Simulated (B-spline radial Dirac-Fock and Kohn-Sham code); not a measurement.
# Atomic SCF run for Md

ΔSCF core binding energies without Breit or QED terms, calculated with a radial atomic solver. Keys: rel is the Hamiltonian (dirac, or spin-free x2c and nr, where L3 and M5 stand for the whole 2p and 3d shells), method is hf or an exchange,correlation pair (spin-unpolarised, also for the hole states), nuc the nuclear model, radius_factor scales its radius, rmax is the box in bohr, h the logarithmic mesh step, order the B-spline order, points the quadrature points per cell, c_factor scales the speed of light, and damp, ndamp, maxit and tol steer the iteration. The run stops when the commutator error falls below 10·tol·max(1, Z/10), or the numerical noise floor, and the energy has settled to about 1e-8 Ha; the virial ratio is −V/T.

Input (task.json):

```json
{"items": [{"Z": 101, "q": 0, "cfg": [[1, 0, 2], [2, 0, 2], [2, 1, 6], [3, 0, 2], [3, 1, 6], [3, 2, 10], [4, 0, 2], [4, 1, 6], [4, 2, 10], [4, 3, 14], [5, 0, 2], [5, 1, 6], [5, 2, 10], [5, 3, 13], [6, 0, 2], [6, 1, 6], [7, 0, 2]], "A": 258, "rrms": 5.8921, "do": "settings", "holes": ["K", "L3", "M5"],
  "settings": [{"rel": "dirac", "method": "hf", "nuc": "fermi", "radius_factor": 1.0, "rmax": 45.0, "h": 0.3, "order": 8, "points": 10, "c_factor": 1.0, "maxit": 60, "damp": 0.5, "ndamp": 3, "tol": 1e-08}]}]}
```

Command: `python xray2_run.py task.json out`

Ground-state iterations:

```
iter   energy (Ha)        error
   1   -35789.14500740  5.25e+00
   2   -35765.50327947  6.59e-01
   3   -35787.96909282  4.90e-01
   4   -35792.74029102  8.71e-02
   5   -35792.92470214  3.84e-02
   6   -35792.94463582  1.66e-02
   7   -35792.94946736  3.62e-03
   8   -35792.95022979  1.88e-03
   9   -35792.95033305  2.12e-04
  10   -35792.95033742  3.48e-05
  11   -35792.95033752  8.05e-06
  12   -35792.95033753  8.78e-07
```

The ground state converged in 12 iterations, with total energy -35792.95034 Ha, virial ratio 1.77201 and highest orbital energy -5.62 eV. ΔSCF binding energies: K (1s) 146553.6 eV, L3 (2p3/2) 21439.4 eV, M5 (3d5/2) 4631.0 eV.
